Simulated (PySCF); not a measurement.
States of one metal complex from SC-NEVPT2 in the d shell, PySCF, above the ground state:

| 2S+1 | degeneracy | energy / cm⁻¹ | f (electric dipole) |
| --- | --- | --- | --- |
| 4 | 2 | 0 | – |
| 4 | 1 | 2072 | 1.2e-05 |
| 4 | 1 | 4535 | 4.1e-05 |
| 2 | 1 | 5663 | – |
| 4 | 2 | 10749 | 9.2e-05 |
| 2 | 1 | 11462 | – |
| 2 | 2 | 12498 | – |
| 2 | 2 | 15872 | – |
| 2 | 1 | 17067 | – |
| 2 | 1 | 18230 | – |
| 4 | 1 | 18504 | 4.6e-05 |
| 2 | 2 | 19576 | – |

Q: Which of these complexes, all computed at model or optimised geometries, gave the data?
A. [Cr(H2O)4]3+ (d3, tetrahedral)
B. Co(SH)2 (d7, linear)
C. [CoBr5]3- (d7, square pyramidal)
D. [Mo(CN)6]3- (d3, octahedral)

A: A. [Cr(H2O)4]3+ (d3, tetrahedral) has 4E (from 4T1), then 4A2 (from 4T1) at 2072, 4B2 (from 4T2) at 4535 cm⁻¹ (NEVPT2). The others: [Mo(CN)6]3- (d3, octahedral) has 4A2g, then 2Eg at 10202, 2T1g at 10584 cm⁻¹ (NEVPT2); [CoBr5]3- (d7, square pyramidal) has 4E, then 4A2 at 383, 4B2 at 1876 cm⁻¹ (NEVPT2); Co(SH)2 (d7, linear) has 4Ag, then 4Bg at 89, 4Bg at 1881 cm⁻¹ (NEVPT2).

The d shell alone is too small an active space for [Mo(CN)6]3- (an active orbital has only 0.55 squared overlap with the free ion's shell): its levels, fitted parameters, g values and moments show what this model gives and aren't sound predictions.

On [Cr(H2O)4]3+: The geometry is a model, and the complex may not exist in this form. The ground state is orbitally degenerate in this regular structure, which would distort (Jahn–Teller). NEVPT2 lifts 4E (from 4T2) from 9365 to 10749 cm⁻¹; on the d shell alone such lifts tend to overshoot. NEVPT2 on the d shell alone tends to put d–d bands too high for such charged or covalently bound ions.

Timing: 4 timed runs behind this (inputs of 5 to 13 atoms) took 5.2 to 49 s of wall time each, on one thread of various AMD EPYC and Arm Neoverse processors. The hosts were shared, so the times are rough.
